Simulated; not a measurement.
A made-up structure of C2H3BN (charge -1), closed shell:

```json
{"atom": "C1", "x (Å)": "-0.3320", "y (Å)": "0.6415", "z (Å)": "-0.2717"}
{"atom": "N2", "x (Å)": "0.3279", "y (Å)": "-0.5203", "z (Å)": "0.2558"}
{"atom": "B3", "x (Å)": "0.0861", "y (Å)": "-1.8026", "z (Å)": "0.2525"}
{"atom": "C4", "x (Å)": "1.4017", "y (Å)": "-1.1510", "z (Å)": "0.9744"}
{"atom": "H5", "x (Å)": "-1.2505", "y (Å)": "0.3417", "z (Å)": "-0.7907"}
{"atom": "H6", "x (Å)": "-0.5711", "y (Å)": "1.3303", "z (Å)": "0.5455"}
{"atom": "H7", "x (Å)": "0.3379", "y (Å)": "1.1604", "z (Å)": "-0.9657"}
```

It is relaxed with PBE-D4/def2-SVPD and then PBE0-D4/def2-TZVPD. Atoms count as bonded within 1.22 times the sum of their covalent radii (H–H: 0.88 Å). The end point is not checked to be a true minimum.

Q: Does its bonding change? (Judge from chemistry; the calculation decides.)

A: By the calculation: No: no bond forms or breaks.

Where it ends: The first stage lowers the energy by 0.81 eV in 16 steps. It ends as C₂H₃BN ([CH3][N]1[B][C]1), total charge -1:
```
7
angstrom
C -0.3071 0.6534 -0.2723
N 0.2522 -0.5882 0.1847
B 0.5948 -1.9712 -0.0085
C 0.8170 -0.9977 1.2875
H -1.3586 0.5054 -0.5408
H -0.2247 1.4097 0.5178
H 0.2263 0.9885 -1.1683
```

Labels in which every atom is bracketed show which atoms are joined, not bond orders.

For scale, one of the runs: PBE0-D4/def2-TZVPD relaxation, 175 basis functions, launched by `dft run in.yaml --threads 2 --pin off --events-out ev --progress --plain --max-ram 4352MiB`. The run took about 25 s on 2 CPU threads of an Arm Neoverse V2 (shared host).
